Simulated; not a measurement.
All-electron atom: neutral seaborgium in [Rn] 5f14 6d4 7s2 (the NIST ground configuration). Calculated with a radial shooting solver on a logarithmic mesh with Libxc functionals: scalar-relativistic Kohn-Sham, r2SCAN, spin-polarised, spherical densities, finite nucleus; open shells are filled with parallel spins first (spin-orbit coupling, left out, can overturn this in heavy ions); meta-GGA in the generalised Kohn-Sham scheme; Fermi nuclear charge, rms radius 5.97 fm (estimated from 0.836 A^(1/3) + 0.57 fm).

Unscreened Slater integrals over Kohn-Sham orbitals (eV). They are taken over the spin-up orbitals.

integral     value
F0(6d,6d)   10.832
F2(6d,6d)   5.5592
F4(6d,6d)   3.6373
F0(6d,7s)   9.2824
G2(6d,7s)   3.6249
F0(6d,5f)   13.934
F2(6d,5f)   3.7975
F4(6d,5f)   1.8480
G1(6d,5f)   1.5328
G3(6d,5f)   1.2551
G5(6d,5f)  0.97638
F0(6d,6p)   13.023
F2(6d,6p)   5.9196
G1(6d,6p)   6.3824
G3(6d,6p)   3.9683
F0(7s,7s)   8.4370
F0(7s,5f)   10.829
G3(7s,5f)  0.48214
F0(7s,6p)   10.353
G1(7s,6p)   1.1485
F0(5f,5f)   28.522
F2(5f,5f)   14.326
F4(5f,5f)   9.4510
F6(5f,5f)   6.9816
F0(5f,6p)   20.676
F2(5f,6p)   8.4786
G2(5f,6p)   4.6619
G4(5f,6p)   3.5699
F0(6p,6p)   17.706
F2(6p,6p)   9.6624

Derived for the open shells (J is the average intra-shell exchange parameter used in DFT+U). 6d: Racah B = F2/49 - 5 F4/441 = 0.07221 eV, C = 35 F4/441 = 0.2887 eV, C/B = 4.00, F4/F2 = 0.654, J = (F2 + F4)/14 = 0.6569 eV.

Time and hardware: the run behind this took 0.37 s (wall time) on one thread (processor not recorded).
